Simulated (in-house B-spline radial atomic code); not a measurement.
**Sg: [Xe] 4f14 5d10 5f14 6s2 6p5 6d4 7s2 7g1 (an excited or competing configuration)**

All numbers are computed (Dirac-Hartree-Fock, average of configuration; Fermi nucleus of rms radius 5.96664 fm) with an all-electron radial atomic-structure program (B-spline basis), not measured.

Screening seen three ways: the hydrogenic charge with the same mean radius, Z_r = [3n² - l(l+1)]/(2<r>), the one with the same energy, Z_e = n√(-2ε), and Slater's rules. Values are occupation-weighted means over j. An effective charge above Z reflects the relativistic contraction of the inner shells.

```
shell  electrons    ε (eV)  <r> (bohr)     Z_r     Z_e  Slater
   1s          2   -166110     0.01088  137.90  110.49  105.70
   2s          2    -33099     0.04469  134.26   98.64  101.85
   2p          6    -26761     0.04349  114.97   88.70  101.85
   3s          2   -8832.3      0.1175  114.88   76.44   94.75
   3p          6   -7079.1      0.1239  100.86   68.43   94.75
   3d         10   -5505.9       0.116   90.49   60.35   84.85
   4s          2   -2498.1      0.2527   94.96   54.20   78.25
   4p          6   -1912.7      0.2756   83.46   47.43   78.25
   4d         10   -1326.7       0.288   72.91   39.50   66.85
   4f         14   -813.71      0.2761   65.19   30.93   55.45
   5s          2   -634.86      0.5102   73.50   34.15   48.35
   5p          6    -439.3      0.5768   63.28   28.41   48.35
   5d         10   -232.56      0.6655   51.84   20.67   34.85
   6s          2   -115.84       1.088   49.61   17.51   16.70
   6p          5   -63.687       1.347   39.35   12.98   16.70
   5f         14   -52.817      0.8533   36.92    9.85   23.45
   6d          4   -16.496       2.083   24.49    6.61    5.95
   7s          2   -16.211       2.834   25.94    7.64    4.30
   7g          1  -0.27767        63.5    1.00    1.00       -
```

The least bound orbital is 7g7/2 at -0.2777 eV, and it is also the most diffuse (<r> = 63.5 bohr). The part-filled 6p shell lies below the filled 7s shell in orbital energy.

Spin-orbit splittings of the orbital energies (j = l + 1/2 above j = l - 1/2 when positive): 2p 7977 eV, 3p 1919 eV, 3d 347.7 eV, 4p 539.9 eV, 4d 92.5 eV, 4f 26.23 eV, 5p 145.5 eV, 5d 21.72 eV, 6p 27.69 eV, 5f 3.902 eV, 6d 1.463 eV, 7g -2.02e-07 eV.

For the 1s electron the small component carries 17.9 % of the norm, the zero-frequency Breit interaction raises the level by 852.3 eV, self-energy by 643.8 eV, and vacuum polarisation lowers it by 203 eV.

Time and hardware: the calculation behind this took 12 s (wall time) on one thread (processor not recorded).
